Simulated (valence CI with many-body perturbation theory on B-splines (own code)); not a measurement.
Results of a calculation; reference values are marked as such.
**Sensitivity of CI+MBPT for Re⁶⁹⁺**

Method: relativistic CI+MBPT: four valence electrons over a frozen Dirac-Fock core [He], a basis of 6 s, 6 p, 5 d, 3 f, 1 g functions for each j, with the one-electron correlation potential Σ1 (screened to all orders), the two-electron term Σ2, the three-electron term Σ3, Breit, model QED; selected single and double excitations, second order for the rest, scaled by the run's own slope (own B-spline code, finite nucleus).

The last digits are not significant, and no measured levels were compared; by estimate large intervals hold to a few tenths of a per cent, small ones and those within an open d or f shell to about a per cent.

The reference run has the lowest level (2s^2 2p1/2^2) J=0 and an ionisation energy of 19005.4 eV. Its largest variational space holds 7567 state functions.

Levels are named by their leading jj configuration (3d3/2^4 stands for four electrons in 3d with j = 3/2), which in mixed levels can hold well under half, so a name can repeat and another be missing. Letters in brackets count levels of one name in rising energy.

Changed runs:
A. size limit of the variational space 10000 → 6000; core polarisation of operators on → off
B. correlating orbitals by l 3 3 3 2 1 → 1 1 3 3 2
C. QED terms on → off; scale of Σ1 1 → 0; scale of Σ2 1 → 0; three-electron term on → off
D. start configuration 2s2 2p2 → 2s4 (bad on purpose)

Excitation energies of the reference run in × 10³ cm⁻¹, and shifts in cm⁻¹:

```csv
Level,Reference,A,B,C
(2s^2 2p1/2 2p3/2) J=1,12117,0,-243,-17091
(2s^2 2p1/2 2p3/2) J=2,12265,0,-365,-17127
(2s 2p1/2^2 2p3/2) J=2,14609,+0.1,-1102,+142065
(2s 2p1/2^2 2p3/2) J=1,15333,+0.2,-1210,+144668
(2s^2 2p3/2^2) J=2,24584,0,-718,-32102
(2s^2 2p3/2^2) J=0,25102,-0.1,-834,-31999
(2s 2p1/2 2p3/2^2) J=2 [a],26491,0,-1156,+124311
(2s 2p1/2 2p3/2^2) J=3,26853,0,-1362,+124959
(2s 2p1/2 2p3/2^2) J=0,27373,-0.1,-1265,+124863
(2s 2p1/2 2p3/2^2) J=1 [a],27560,+0.2,-1381,+128229
(2s 2p1/2 2p3/2^2) J=2 [b],27633,+0.4,-1395,+127738
(2s 2p1/2 2p3/2^2) J=1 [b],27670,0,-1455,+126310
Ionisation energy (eV),19005.4,0,-0.0069,+0.16
```

Run D: It gave no result: a shell was given more electrons than it holds. The program said: "a valence shell holds more than 4l+2 electrons".

Time and hardware: 3 of the runs behind this took 10 to 12 s of wall time each, on one thread of Arm Neoverse N1. The hosts were shared with other jobs, which can slow a run.
